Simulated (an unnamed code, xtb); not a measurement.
One start relaxed at several levels (xtb for GFN2-xTB, else the unnamed code in def2-TZVP; the unnamed code runs restricted): BH3(SMe2) (intended: bonds 3 B–H, 1 B–S, 6 C–H, 2 C–S), torsions set: B1-S6-C5-H8 = -60 deg, B1-S6-C7-H11 = 0 deg.

```xyz
13

B     -0.0812     1.7312    -0.1184
H      0.8794     2.2376    -0.5948
H     -0.8971     1.3825    -0.9107
H     -0.5165     2.3178     0.8137
C      1.0760    -0.8575    -0.8479
S      0.6159     0.0555     0.6557
C     -0.9301    -0.8267     1.0402
H      0.1958    -1.0000    -1.4684
H      1.5213    -1.8092    -0.5732
H      1.8013    -0.2476    -1.3781
H     -1.7780    -0.2137     0.7499
H     -0.9467    -0.9902     2.1131
H     -0.9405    -1.7798     0.5188
```
Charge 0, spin multiplicity 1.

Bonds are judged by distance (1.2 times the sum of covalent radii, 1.32 for bridging hydrogen, 1.5 where pieces are held stiffly; atoms across a flat four-ring of two O, N, S or halogen bridges, and doubly bridged s-block atoms, are not joined).

```tsv
level	first stationary point	lowering from it (kcal/mol)	final structure	point group	B–S bonds (Å)	C–S bonds (Å)	B–H bonds (Å)	lowest mode (cm⁻¹)	rough cost (core-s, shared machine)
GFN2-xTB	minimum	0.0	same bonds	Cs	1.972	1.819	1.186 to 1.189	125	-
PBE	minimum	0.0	same bonds	Cs	1.929	1.808	1.216 to 1.217	169	300
PBE0	minimum	0.0	same bonds	Cs	[?]	[?]	[?]	[?]	500
```

**Question.** Estimate the withheld PBE0 entries.

**Answer.** 
- PBE0, B–S bonds (Å): 1.926
- PBE0, C–S bonds (Å): 1.789
- PBE0, B–H bonds (Å): 1.210 to 1.212
- PBE0, lowest mode (cm⁻¹): 172
